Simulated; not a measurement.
Program: an electronic-structure code.

input.yaml

```yaml
crystal:
  periodic: [false, false, false]
  atoms:
    - { symbol: Si, position_ang: [-0.029753, 0.023006, -0.06971] }
    - { symbol: S, position_ang: [1.516854, 1.471055, -0.492001] }
    - { symbol: O, position_ang: [-0.800719, -0.296653, -1.485557] }
    - { symbol: H, position_ang: [-1.141483, 0.435555, -1.978931] }
    - { symbol: "N", position_ang: [0.429866, -1.528848, 0.448032] }
    - { symbol: "N", position_ang: [-0.883392, 0.785251, 1.186961] }
    - { symbol: H, position_ang: [1.888967, 0.995167, -1.674658] }
    - { symbol: H, position_ang: [0.532271, -2.264922, -0.216922] }
    - { symbol: H, position_ang: [1.001673, -1.660896, 1.25387] }
    - { symbol: H, position_ang: [-0.99967, 1.771574, 1.266615] }
    - { symbol: H, position_ang: [-1.514612, 0.269814, 1.762303] }
basis:
  gaussian: { orbitals: "6-31G*" }
hamiltonian:
  xc: hf
neb:
  order_check: false
  images: 5
  f_tol: 0.2
  max_iterations: 8
  final_atoms:
    - { symbol: Si, position_ang: [-0.029753, 0.023006, -0.06971] }
    - { symbol: S, position_ang: [1.516854, 1.471055, -0.492001] }
    - { symbol: O, position_ang: [-0.800719, -0.296653, -1.485557] }
    - { symbol: H, position_ang: [-1.141483, 0.435555, -1.978931] }
    - { symbol: "N", position_ang: [0.429866, -1.528848, 0.448032] }
    - { symbol: "N", position_ang: [-0.883392, 0.785251, 1.186961] }
    - { symbol: H, position_ang: [1.888967, 0.995167, -1.674658] }
    - { symbol: H, position_ang: [0.532271, -2.264922, -0.216922] }
    - { symbol: H, position_ang: [1.001673, -1.660896, 1.25387] }
    - { symbol: H, position_ang: [-0.99967, 1.771574, 1.266615] }
    - { symbol: H, position_ang: [-1.514612, 0.269814, 1.762303] }
  initial_path: idpp
```

Command:

```bash
$ dft run input.yaml --threads 2 --pin off --max-ram 3072MiB --backend cpu --events-out ev --progress --plain --runs-dir out
```

**Question.** What does the program answer?

**Answer.** The input was rejected before any iteration.

```
Error: invalid value for `neb.final_atoms`: is identical to crystal.atoms — the two endpoints must differ for a path to exist
```

The run behind this (11 atoms in its input) lasted 0.08 s of wall time on 2 threads of AMD EPYC 7R43 (Zen 3). The host was shared, and the program was a development build.
